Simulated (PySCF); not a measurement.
Cartesian coordinates in Å; atom numbers follow the order of the lines, from 1:
```xyz
5

W     0.0358    0.0688    0.0405
O    -0.0608   -0.1332    1.7964
O     1.7379    0.2599   -0.4082
O    -0.8278    1.5490   -0.4023
S    -0.8851   -1.7444   -1.0265
```

Total charge -2.

Geometry: PBE0-D3(BJ)/def2-SVP; GIAO absolute shieldings from PySCF, gas phase, scalar relativity only through the core potential, averaged over equivalent atoms.

At KT2/pcSseg-1 (def2-TZVP on W) (115 basis functions, 12 s wall time on 1 thread of an Arm Neoverse V1, shared host):
```
   atoms  σ (ppm)
O2/O3/O4   -237.8
      S5    536.9
```

Task: Predict the values at PBE0/pcSseg-1 (def2-TZVP on W) on the same geometry.

Result: 
```tsv
atoms	σ at PBE0/pcSseg-1 (def2-TZVP on W)	change
O2/O3/O4	-265.5	-27.7
S5	527.5	-9.4
```

The largest change is at O2/O3/O4 (oxygen bonded to W). Cost: 115 basis functions, 8.1 s wall time on 1 thread of an Arm Neoverse V1, shared host.

W is described by an effective core potential, so it has no shielding of its own here; spin–orbit effects on the atoms bonded to it, which can be large, are absent, and the values of these neighbours are rough.
